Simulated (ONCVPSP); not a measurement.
## Logarithmic derivatives: americium, ONCV

ONCVPSP 4.0.1 input, shortened (lines: element, Z, core and valence counts, functional; n l f; lmax; l rc ep ncon nbas qcut; lloc lpopt rc5 dvloc0; l nproj debl; icmod fcfact rcfact), PBE, non-relativistic:

```
  Am 95.00   14    3        4      upf
    1    0    2.00
    2    0    2.00
    2    1    6.00
    3    0    2.00
    3    1    6.00
    3    2   10.00
    4    0    2.00
    4    1    6.00
    4    2   10.00
    4    3   14.00
    5    0    2.00
    5    1    6.00
    5    2   10.00
    5    3    7.00
    6    0    2.00
    6    1    6.00
    7    0    2.00
    2
    0    2.25    0.00    4    9    5.20
    1    2.75    0.00    4    9    5.90
    2    2.75    0.07    4    7    4.20
    4    3    1.50    3.00
    0    2    3.40
    1    1    2.70
    2    1    3.80
    1    0.20    0.00
```

In the d channel the program set the typed energies aside and used 0.050 Ha.

The phase is arctan(r·R′/R) of the radial function R(r), unwrapped; energies in Ha, scanned from -3 to 5 Ha. A pole is an energy at which the radial function vanishes at the test radius. The pseudo phase is shifted by a multiple of π to meet the all-electron one at the reference energy, and phase errors are pseudo minus all-electron; the curves can meet again beyond the range given. Levels narrower than the energy grid can be missing from the lists of poles.

```json
{"channel": "s", "radius (bohr)": "2.28", "reference energy (Ha)": "-0.12", "poles, all-electron": "-0.84, 4.82", "poles, pseudo": "-0.84, 3.02, 4.84", "unbroken range about the reference energy with phases within 0.05 rad": "below 2.9", "phase error 1 Ha above the reference energy (rad)": "-0.001"}
{"channel": "p", "radius (bohr)": "2.78", "reference energy (Ha)": "-0.79", "poles, all-electron": "-0.56, 2.91", "poles, pseudo": "-0.57, 1.64, 4.40", "unbroken range about the reference energy with phases within 0.05 rad": "below 0.1", "phase error 1 Ha above the reference energy (rad)": "-0.077"}
{"channel": "d", "radius (bohr)": "2.78", "reference energy (Ha)": "0.05", "poles, all-electron": "0.55, 4.15", "poles, pseudo": "0.54, 3.04", "unbroken range about the reference energy with phases within 0.05 rad": "below 1.2", "phase error 1 Ha above the reference energy (rad)": "-0.029"}
```

Note: no bound ghost flagged; GHOST(+) flagged for s at 83.2 eV.

Phases in the d channel:

| E (Ha) | all-electron | pseudo |
| --- | --- | --- |
| -2.98 | 1.391 | 1.390 |
| -2.76 | 1.381 | 1.381 |
| -2.54 | 1.371 | 1.370 |
| -2.32 | 1.358 | 1.357 |
| -2.10 | 1.343 | 1.342 |
| -1.88 | 1.324 | 1.323 |
| -1.66 | 1.299 | 1.298 |
| -1.44 | 1.267 | 1.266 |
| -1.22 | 1.221 | 1.220 |
| -1.00 | 1.151 | 1.148 |
| -0.78 | 1.026 | 1.022 |
| -0.56 | 0.750 | 0.743 |
| -0.34 | -0.001 | -0.012 |
| -0.12 | -0.933 | -0.935 |
| 0.10 | -1.307 | -1.307 |
| 0.32 | -1.470 | -1.471 |
| 0.54 | -1.567 | -1.571 |
| 0.76 | -1.642 | -1.652 |
| 0.98 | -1.713 | -1.735 |
| 1.20 | -1.798 | -1.852 |
| 1.42 | -1.927 | -2.087 |
| 1.64 | -2.182 | -2.845 |
| 1.86 | -2.852 | -4.008 |
| 2.08 | -3.826 | -4.381 |
| 2.30 | -4.248 | -4.524 |
| 2.52 | -4.420 | -4.602 |
| 2.74 | -4.510 | -4.655 |
| 2.96 | -4.567 | -4.698 |
| 3.18 | -4.608 | -4.738 |
| 3.40 | -4.639 | -4.780 |
| 3.62 | -4.664 | -4.833 |
| 3.84 | -4.685 | -4.914 |
| 4.06 | -4.705 | -5.079 |
| 4.28 | -4.723 | -5.635 |
| 4.50 | -4.742 | -7.026 |
| 4.72 | -4.761 | -7.484 |
| 4.94 | -4.782 | -7.628 |

The phases are scanned on a grid, which can step over a narrow ghost, so a range of agreement may be shorter than given.

Time and hardware: the ONCVPSP run behind this took 5.4 s on one thread (processor not recorded).
